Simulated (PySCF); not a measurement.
A GIAO shielding run with PySCF 2.14 (density fitting, non-relativistic, gas phase) on `[SiH](CC)(CC)CF`, C$_{5}$H$_{13}$FSi:

```
$ OMP_NUM_THREADS=1 python probes_run.py task.json out

{"job": {"kind": "nmr", "xc": "PBE0", "basis": "pcSseg-1"}, "charge": 0, "multiplicity": 1}
C      2.567015    -0.898487     0.077339
C      1.836277     0.418869    -0.156574
Si     0.030166     0.381157     0.453157
C     -0.975563    -0.948573    -0.474290
C     -2.431042    -1.035881    -0.020156
C     -0.715490     2.119101     0.088200
F     -1.987591     2.224265     0.618452
H      2.084432    -1.705180    -0.468027
H      2.564742    -1.155050     1.133562
H      3.601566    -0.834397    -0.254990
H      1.869839     0.654898    -1.222061
H      2.380762     1.216672     0.350390
H     -0.030695     0.169709     1.908519
H     -0.952662    -0.748459    -1.548809
H     -0.507130    -1.924869    -0.335398
H     -2.933788    -0.081568    -0.148791
H     -2.970343    -1.787782    -0.594086
H     -2.486505    -1.305360     1.031531
H     -0.816585     2.326013    -0.980641
H     -0.132553     2.925601     0.539636
```

Hardware: 1 thread of an Arm Neoverse N1, shared host. The job also computes population analyses, field gradients.

(1) How large is the calculation?

(2) How long does it take, and how much memory does it need?

Results:

(1) 66 electrons, 191 basis functions and 1011 auxiliary functions.

(2) 54 s of wall time, with 12 SCF cycles and 4 response iterations; peak memory 0.85 GiB. Times on a shared host scatter by some tens of per cent.
